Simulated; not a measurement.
Ionisation ladder of lutetium, from Lu XXIII to Lu XLIV. Each ion is in the ground configuration listed by NIST, and IE = E(next ion) - E(this ion). Method: scalar-relativistic Kohn-Sham, BLYP, spin-polarised, spherical densities, finite nucleus; open shells are filled with parallel spins first (spin-orbit coupling, left out, can overturn this in heavy ions); Fermi nuclear charge, rms radius 5.37 fm; computed with a radial shooting solver on a logarithmic mesh with Libxc functionals.

species,configuration,E (hartree),"IE, Delta-SCF (eV)",<r> HOMO (bohr),"IE, NIST (eV)",kind,error (eV)
Lu XXIII,[Kr] 4d10 4f3,-14367.8027,622.60,0.494,630,theory,-7.4
Lu XXIV,[Kr] 4d10 4f2,-14344.9226,667.15,0.486,670,theory,-2.9
Lu XXV,[Kr] 4d10 4f1,-14320.4054,712.73,0.478,713,theory,-0.3
Lu XXVI,[Kr] 4d10,-14294.2129,946.47,0.482,941,theory,+5.5
Lu XXVII,[Kr] 4d9,-14259.4307,992.00,0.478,985,theory,+7.0
Lu XXVIII,[Kr] 4d8,-14222.9754,1038.0,0.473,1032,theory,+6.0
Lu XXIX,[Kr] 4d7,-14184.8298,1084.4,0.469,1081,theory,+3.4
Lu XXX,[Kr] 4d6,-14144.9779,1131.2,0.465,1130,theory,+1.2
Lu XXXI,[Kr] 4d5,-14103.4053,1191.1,0.460,1178,theory,+13.1
Lu XXXII,[Kr] 4d4,-14059.6323,1240.0,0.457,1242,theory,-2.0
Lu XXXIII,[Kr] 4d3,-14014.0627,1289.3,0.453,1292,theory,-2.7
Lu XXXIV,[Kr] 4d2,-13966.6806,1339.0,0.449,1345,theory,-6.0
Lu XXXV,[Kr] 4d1,-13917.4718,1389.1,0.445,1395,theory,-5.9
Lu XXXVI,[Kr],-13866.4249,1615.6,0.442,1591,theory,+24.6
Lu XXXVII,[Ar] 3d10 4s2 4p5,-13807.0530,1665.4,0.439,1641,theory,+24.4
Lu XXXVIII,[Ar] 3d10 4s2 4p4,-13745.8504,1714.9,0.437,1696,theory,+18.9
Lu XXXIX,[Ar] 3d10 4s2 4p3,-13682.8297,1778.9,0.434,1747,theory,+31.9
Lu XL,[Ar] 3d10 4s2 4p2,-13617.4567,1830.3,0.431,1875,theory,-44.7
Lu XLI,[Ar] 3d10 4s2 4p1,-13550.1933,1881.2,0.429,1933,theory,-51.8
Lu XLII,[Ar] 3d10 4s2,-13481.0623,2078.7,0.417,2067,theory,+11.7
Lu XLIII,[Ar] 3d10 4s1,-13404.6722,2137.1,0.415,2126,semi-emp.,+11.6
Lu XLIV,[Ar] 3d10,-13326.1363,3612.7,0.186,3590,theory,+22.7

Reference values: NIST Atomic Spectra Database (exp. = measured, semi-emp. = semi-empirical, theory = theoretical value adopted there). Errors are taken from the NIST values before rounding. The ionisation energy per charge of the ion left behind rises most, in proportion, at Lu XLIV ([Ar] 3d10), from 49.699 to 82.108 eV. Open shells are spherical and high-spin; term and fine-structure splittings are not resolved. Spin-orbit splitting is averaged out at the scalar-relativistic level.

Run times: 23 timed runs behind this took 0.13 to 0.19 s of wall time each (median 0.17 s), on one thread (processor not recorded).
